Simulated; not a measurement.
# Worked example: SbCl3 + GeH(CH3)Cl → SbCl2 + GeH(CH3)Cl2

Species: SbCl3 (antimony trichloride) `[Cl][Sb]([Cl])[Cl]`, singlet; GeH(CH3)Cl, doublet; SbCl2 `[Cl][Sb][Cl]`, doublet; GeH(CH3)Cl2, singlet. A radical takes Cl: the energy is the difference in strength between the Sb–Cl bond broken and the Ge–Cl bond made.

Shapes, held fixed at every level: PBE0-D4/def2-TZVP. Programs: an electronic-structure code. The zero-point and thermal change to 298 K, harmonic and unscaled (PBE0-D4/def2-TZVP), is +2.8 kJ/mol.

At CCSD(T)/def2-TZVPP; 1 Eh = 2625.50 kJ/mol:

```
    species   energy (Eh)
      SbCl3  -1618.895347
 GeH(CH3)Cl  -2575.776502
      SbCl2  -1159.110146
GeH(CH3)Cl2  -3035.599565
```

Question: Work out ΔH(298 K) of the reaction at this level.

Answer: 
1. Products less reactants: (-1159.110146) + (-3035.599565) − [(-1618.895347) + (-2575.776502)] = -0.037862 Eh = -99.4 kJ/mol.
2. With the thermal change: -99.4 + (+2.8) = -96.6 kJ/mol.

Other levels give -105.8 (MP2/def2-SVP) to -68.6 kJ/mol (PBE-D4/def2-TZVPP). No measured value is set beside it here. Open shells run unrestricted unless RO is named. For atoms past krypton def2 sets carry core potentials with scalar relativity. Relativity is left out for Ge unless named. Correlated rows may include outer-core shells of Ge, Sb, which these sets cover unevenly.

Run times: 32 timed runs behind this (inputs of 3 to 8 atoms) took 0.8 s to 2.4 min of wall time each (median 5.8 s), on 2 to 4 threads of AMD EPYC 9R45 (where recorded). Among them: PBE-D4/def2-TZVPP single point (4 runs), 0.8 to 3.9 s each; PBE0-D4/def2-TZVP vibrational analysis (4 runs), 40 to 66 s each. This isn't a like-for-like benchmark. Some hosts were shared, so the times are rough. The program was a development build.
